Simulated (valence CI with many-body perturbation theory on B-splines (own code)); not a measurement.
## Lv84+: electric-dipole lines

Calculated by relativistic CI+MBPT: four valence electrons over a frozen Dirac-Fock core [Ar] 3d10, radial functions for each j: 11 s, 11 p, 9 d, 7 f, 5 g, 2 h, 1 i, with the one-electron correlation potential Σ1 (screened to all orders), the two-electron term Σ2, the three-electron term Σ3, Breit, model QED; selected single and double excitations, second order for the rest (own B-spline code, finite nucleus).

The last digits are not significant, and no measured levels were compared; by estimate large intervals hold to a few tenths of a per cent, small ones and those within an open d or f shell to about a per cent. The start configuration was taken from a lighter ion of the sequence.

Lines 201 to 250 of 252 in falling wavelength, among levels below 26070 × 10³ cm⁻¹, chosen from the strongest by gf and those to the six lowest levels. Wavelengths and rates use the calculated energies. Electric multipoles are in the length gauge, E1 and E2 with the static RPA response of the core. Weak lines are less certain than strong ones. Lines between different terms over intervals too small for the method are left out, as are lines whose strength nearly cancels. Where a level lies close to another of its J and parity, the split of strength between their lines is uncertain. The highest levels of a list are the least certain.

Levels are named by their leading jj configuration (3d3/2^4 stands for four electrons in 3d with j = 3/2), which in mixed levels can hold well under half, so a name can repeat and another be missing. Letters in brackets count levels of one name in rising energy.

| λ vac (Å) | Upper | Lower | A (s⁻¹) | S (a.u.) with core polarisation | S without |
| --- | --- | --- | --- | --- | --- |
| 7.649 | (4s 4p1/2 4p3/2 4d5/2) J=1 [a] | (4s^2 4p1/2 4d3/2) J=2 | 1.07e+11 | 7.09e-05 | 7.38e-05 |
| 7.629 | (4s 4p1/2 4p3/2 4d5/2) J=2 [b] | (4s^2 4p1/2 4d3/2) J=2 | 4.17e+11 | 4.57e-04 | 4.76e-04 |
| 7.619 | (4s^2 4d3/2^2) J=2 | (4s 4p1/2^2 4p3/2) J=2 | 3.02e+09 | 3.30e-06 | 3.42e-06 |
| 7.605 | (4s 4p1/2 4p3/2 4d5/2) J=3 [c] | (4s^2 4p1/2 4d3/2) J=2 | 3.28e+09 | 4.98e-06 | 5.20e-06 |
| 7.578 | (4s 4p1/2 4p3/2 4d5/2) J=1 [b] | (4s^2 4p1/2 4d3/2) J=2 | 6.98e+09 | 4.49e-06 | 4.56e-06 |
| 7.523 | (4s 4p1/2 4p3/2 4d5/2) J=1 [c] | (4s^2 4p1/2 4d3/2) J=2 | 3.18e+10 | 2.00e-05 | 2.06e-05 |
| 7.512 | (4s 4p1/2 4p3/2 4d5/2) J=2 [c] | (4s^2 4p1/2 4d3/2) J=2 | 6.35e+09 | 6.65e-06 | 6.93e-06 |
| 7.505 | (4s 4p1/2 4p3/2 4d5/2) J=3 [d] | (4s^2 4p1/2 4d3/2) J=2 | 8.05e+09 | 1.18e-05 | 1.23e-05 |
| 7.492 | (4s 4p1/2 4p3/2 4d5/2) J=2 [d] | (4s^2 4p1/2 4d3/2) J=2 | 1.62e+09 | 1.68e-06 | 1.76e-06 |
| 7.440 | (4s 4p1/2 4p3/2 4d5/2) J=2 [a] | (4s 4p1/2^2 4p3/2) J=1 | 2.68e+10 | 2.73e-05 | 2.84e-05 |
| 7.349 | (4s 4p1/2 4p3/2 4d5/2) J=1 [a] | (4s 4p1/2^2 4p3/2) J=1 | 4.54e+11 | 2.67e-04 | 2.79e-04 |
| 7.330 | (4s 4p1/2 4p3/2 4d5/2) J=2 [b] | (4s 4p1/2^2 4p3/2) J=1 | 3.60e+11 | 3.50e-04 | 3.65e-04 |
| 7.330 | (4s 4p1/2 4p3/2 4d5/2) J=2 [a] | (4s 4p1/2^2 4p3/2) J=2 | 2.04e+11 | 1.98e-04 | 2.07e-04 |
| 7.285 | (4s 4p1/2 4p3/2 4d5/2) J=3 [a] | (4s 4p1/2^2 4p3/2) J=2 | 3.22e+11 | 4.30e-04 | 4.50e-04 |
| 7.283 | (4s 4p1/2 4p3/2 4d5/2) J=1 [b] | (4s 4p1/2^2 4p3/2) J=1 | 1.10e+11 | 6.30e-05 | 6.59e-05 |
| 7.267 | (4s^2 4p3/2 4d5/2) J=2 | (4s^2 4p1/2 4p3/2) J=2 | 7.62e+10 | 7.22e-05 | 7.51e-05 |
| 7.252 | (4s 4p1/2 4p3/2 4d5/2) J=3 [b] | (4s 4p1/2^2 4p3/2) J=2 | 1.02e+11 | 1.35e-04 | 1.41e-04 |
| 7.241 | (4s 4p1/2 4p3/2 4d5/2) J=1 [a] | (4s 4p1/2^2 4p3/2) J=2 | 9.70e+09 | 5.46e-06 | 5.79e-06 |
| 7.238 | (4s^2 4p3/2 4d5/2) J=2 | (4s^2 4p1/2 4p3/2) J=1 | 1.63e+10 | 1.52e-05 | 1.59e-05 |
| 7.233 | (4s 4p1/2 4p3/2 4d5/2) J=1 [c] | (4s 4p1/2^2 4p3/2) J=1 | 1.18e+10 | 6.61e-06 | 6.98e-06 |
| 7.232 | (4s 4p1/2 4p3/2 4d5/2) J=0 | (4s 4p1/2^2 4p3/2) J=1 | 2.00e+12 | 3.73e-04 | 3.89e-04 |
| 7.223 | (4s 4p1/2 4p3/2 4d5/2) J=2 [b] | (4s 4p1/2^2 4p3/2) J=2 | 2.98e+11 | 2.77e-04 | 2.89e-04 |
| 7.223 | (4s 4p1/2 4p3/2 4d5/2) J=2 [c] | (4s 4p1/2^2 4p3/2) J=1 | 6.51e+09 | 6.06e-06 | 6.32e-06 |
| 7.204 | (4s 4p1/2 4p3/2 4d5/2) J=2 [d] | (4s 4p1/2^2 4p3/2) J=1 | 2.53e+11 | 2.33e-04 | 2.43e-04 |
| 7.202 | (4s 4p1/2 4p3/2 4d5/2) J=3 [c] | (4s 4p1/2^2 4p3/2) J=2 | 4.51e+11 | 5.82e-04 | 6.08e-04 |
| 7.197 | (4s^2 4p3/2 4f5/2) J=3 | (4s^2 4p1/2 4d3/2) J=2 | 4.53e+09 | 5.84e-06 | 6.10e-06 |
| 7.185 | (4s^2 4p3/2 4d5/2) J=3 | (4s^2 4p1/2 4p3/2) J=2 | 7.99e+09 | 1.02e-05 | 1.08e-05 |
| 7.177 | (4s 4p1/2 4p3/2 4d5/2) J=1 [b] | (4s 4p1/2^2 4p3/2) J=2 | 2.42e+11 | 1.33e-04 | 1.38e-04 |
| 7.156 | (4s^2 4p3/2 4d5/2) J=1 | (4s^2 4p1/2 4p3/2) J=2 | 1.92e+11 | 1.04e-04 | 1.08e-04 |
| 7.154 | (4s^2 4p3/2 4f5/2) J=2 | (4s^2 4p1/2 4d3/2) J=2 | 9.46e+09 | 8.55e-06 | 9.00e-06 |
| 7.129 | (4s 4p1/2 4p3/2 4d5/2) J=1 [c] | (4s 4p1/2^2 4p3/2) J=2 | 3.23e+10 | 1.73e-05 | 1.78e-05 |
| 7.127 | (4s^2 4p3/2 4d5/2) J=1 | (4s^2 4p1/2 4p3/2) J=1 | 2.64e+10 | 1.42e-05 | 1.48e-05 |
| 7.119 | (4s 4p1/2 4p3/2 4d5/2) J=2 [c] | (4s 4p1/2^2 4p3/2) J=2 | 1.99e+10 | 1.77e-05 | 1.84e-05 |
| 7.114 | (4s^2 4d3/2 4d5/2) J=3 | (4s^2 4p1/2 4d3/2) J=2 | 3.87e+09 | 4.82e-06 | 5.06e-06 |
| 7.113 | (4s^2 4p3/2 4f5/2) J=1 | (4s^2 4p1/2 4d3/2) J=2 | 3.46e+09 | 1.85e-06 | 1.98e-06 |
| 7.112 | (4s 4p1/2 4p3/2 4d5/2) J=3 [d] | (4s 4p1/2^2 4p3/2) J=2 | 8.65e+10 | 1.07e-04 | 1.12e-04 |
| 7.105 | (4s^2 4d3/2 4d5/2) J=1 | (4s^2 4p1/2 4d3/2) J=2 | 6.51e+09 | 3.46e-06 | 3.67e-06 |
| 7.100 | (4s 4p1/2 4p3/2 4d5/2) J=2 [d] | (4s 4p1/2^2 4p3/2) J=2 | 3.54e+11 | 3.13e-04 | 3.27e-04 |
| 6.891 | (4s^2 4p3/2 4f5/2) J=2 | (4s 4p1/2^2 4p3/2) J=1 | 1.50e+09 | 1.21e-06 | 1.26e-06 |
| 6.835 | (4s^2 4p3/2 4f5/2) J=3 | (4s 4p1/2^2 4p3/2) J=2 | 3.93e+09 | 4.33e-06 | 4.52e-06 |
| 6.760 | (4s^2 4d3/2 4d5/2) J=3 | (4s 4p1/2^2 4p3/2) J=2 | 2.99e+09 | 3.19e-06 | 3.33e-06 |
| 6.759 | (4s^2 4p3/2 4f5/2) J=1 | (4s 4p1/2^2 4p3/2) J=2 | 8.08e+09 | 3.69e-06 | 3.83e-06 |
| 6.752 | (4s^2 4d3/2 4d5/2) J=1 | (4s 4p1/2^2 4p3/2) J=2 | 1.14e+10 | 5.18e-06 | 5.36e-06 |
| 6.385 | (4p1/2^2 4p3/2 4d3/2) J=2 | (4s^2 4p1/2 4p3/2) J=2 | 1.22e+10 | 7.84e-06 | 8.29e-06 |
| 6.362 | (4p1/2^2 4p3/2 4d3/2) J=2 | (4s^2 4p1/2 4p3/2) J=1 | 2.23e+10 | 1.42e-05 | 1.50e-05 |
| 6.346 | (4p1/2^2 4p3/2 4d3/2) J=1 | (4s^2 4p1/2 4p3/2) J=2 | 4.51e+09 | 1.71e-06 | 1.81e-06 |
| 6.342 | (4p1/2^2 4p3/2 4d3/2) J=3 | (4s^2 4p1/2 4p3/2) J=2 | 3.37e+10 | 2.97e-05 | 3.14e-05 |
| 6.340 | (4p1/2^2 4p3/2 4d3/2) J=0 | (4s^2 4p1/2 4p3/2) J=1 | 3.09e+10 | 3.89e-06 | 4.12e-06 |
| 6.324 | (4p1/2^2 4p3/2 4d3/2) J=1 | (4s^2 4p1/2 4p3/2) J=1 | 2.23e+10 | 8.35e-06 | 8.84e-06 |
| 6.133 | (4s 4p1/2 4d3/2^2) J=3 | (4s^2 4p1/2 4p3/2) J=2 | 2.99e+10 | 2.38e-05 | 2.50e-05 |

The calculation behind this took 10 min of wall time on one thread of AMD EPYC 7571. The host was shared with other jobs, which can slow a run.
